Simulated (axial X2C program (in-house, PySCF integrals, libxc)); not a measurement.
Spin–orbit effects down a group: molecules with Si, PBE0

All values come from calculations with an in-house relativistic program for diatomic molecules, spin-free (one-electron X2C) or two-component (2c: spin–orbit coupling with atomic mean-field Coulomb and Gaunt terms, which also bring small scalar terms), in Dyall basis sets with cores contracted in-house; open shells are unrestricted.

Basis sets: Cs dyall-cv3z, Fr dyall-cv3z, H dyall-v3z, K dyall-cv3z, Li dyall-cv3z, Na dyall-v3z, Rb dyall-cv3z, Si dyall-v3z.

| molecule | spin-free state | Re (Å) | ωe (cm⁻¹) | De (eV) | 2c state | Re 2c (Å) | ωe 2c (cm⁻¹) | De 2c (eV) |
| --- | --- | --- | --- | --- | --- | --- | --- | --- |
| SiH | M_S = 1/2, Λ = 1 | 1.536 | 2015.8 | 3.01 | Ω = 1/2 | 1.536 | 2015.2 | 3.02 |
| LiSi | M_S = 3/2, Λ = 0 | 2.365 | 450.3 | 1.82 | Ω = 3/2 | 2.365 | 450.2 | 1.82 |
| NaSi | M_S = 3/2, Λ = 0 | 2.700 | 256.7 | 1.43 | Ω = 3/2 | 2.700 | 256.6 | 1.43 |
| KSi | M_S = 3/2, Λ = 0 | 3.030 | 204.9 | 1.62 | Ω = 3/2 | 3.030 | 204.9 | 1.62 |
| RbSi | M_S = 3/2, Λ = 0 | 3.150 | 175.2 | 1.64 | Ω = 3/2 | 3.150 | 175.2 | 1.64 |
| CsSi | M_S = 3/2, Λ = 0 | 3.261 | 165.7 | 1.81 | Ω = 3/2 | 3.260 | 165.9 | 1.81 |
| FrSi | M_S = 3/2, Λ = 0 | 3.324 | 157.6 | 1.65 | Ω = 3/2 | 3.315 | 158.6 | 1.65 |

Each entry is the lowest single determinant of a limited PBE0 search at one distance. De goes to single-determinant-based atoms at the same level (for ions the charge split of lowest energy) and is withheld (n/a) where an atom does not fit its ground term or J level. Main or longest-lived isotopes. One determinant is a doubtful description, or other states lie close, for LiSi, NaSi, KSi, RbSi, CsSi, FrSi; these need not be ground states, and all values refer to the states named. With several unpaired electrons the Ω given is that of one determinant, not necessarily of the lowest component. Some light 2c atoms are not at their ground J level, so De misses part of their lowering (0.04 eV or less). The functionals have no current term, which raises determinants with orbital currents.

Cost: 14 timed runs behind this (inputs of 2 atoms) took 1.2 to 16 s of wall time each (median 3.6 s), on one thread of various Arm Neoverse and Intel Xeon processors (where recorded). Some hosts were shared with other jobs.
